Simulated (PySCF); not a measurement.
Constitutional and geometric isomers with formula CH5BN2. All species are isolated molecules in the gas phase. One relaxed conformer stands for each flexible species; it need not be the lowest. Strings in code marks are SMILES.

The S1 excitation (TDA) from two functionals at the same geometries (B3LYP-D3(BJ)/def2-TZVP), both in PySCF: PBE-D3(BJ)/def2-TZVP and B3LYP-D3(BJ)/def2-TZVP. B3LYP has the VWN-RPA correlation part, as in Gaussian. Excitations are Tamm–Dancoff values on a coarser integration grid. The basis has no diffuse functions, so Rydberg states are missing or too high.

```csv
species,PBE-D3(BJ)/def2-TZVP (eV)
"`C=NBN` (C–N–B–N torsion -91°, N–B–N–H torsion -173°)",4.01
`[H]/N=B/NC` (C–N–B–N torsion 81°),5.31
"`N(B)/C=N/[H]` (H–B–N–C torsion 0°, B–N–C–N torsion 0°)",4.57
"`B/C(N)=N\[H]` (H–B–C–N torsion -122°, N–C–N–H torsion 7°)",3.30
```

Q: What does B3LYP-D3(BJ)/def2-TZVP give for each?

A: 
- `C=NBN` (C–N–B–N torsion -91°, N–B–N–H torsion -173°): 4.23
- `[H]/N=B/NC` (C–N–B–N torsion 81°): 5.73
- `N(B)/C=N/[H]` (H–B–N–C torsion 0°, B–N–C–N torsion 0°): 5.19
- `B/C(N)=N\[H]` (H–B–C–N torsion -122°, N–C–N–H torsion 7°): 3.80
Over these rows, drawn at random from the members with no instability flagged (it was tested for open shells, ions and some series alone), PBE minus B3LYP-D3(BJ): mean -0.44 eV, from -0.62 eV to -0.21 eV.
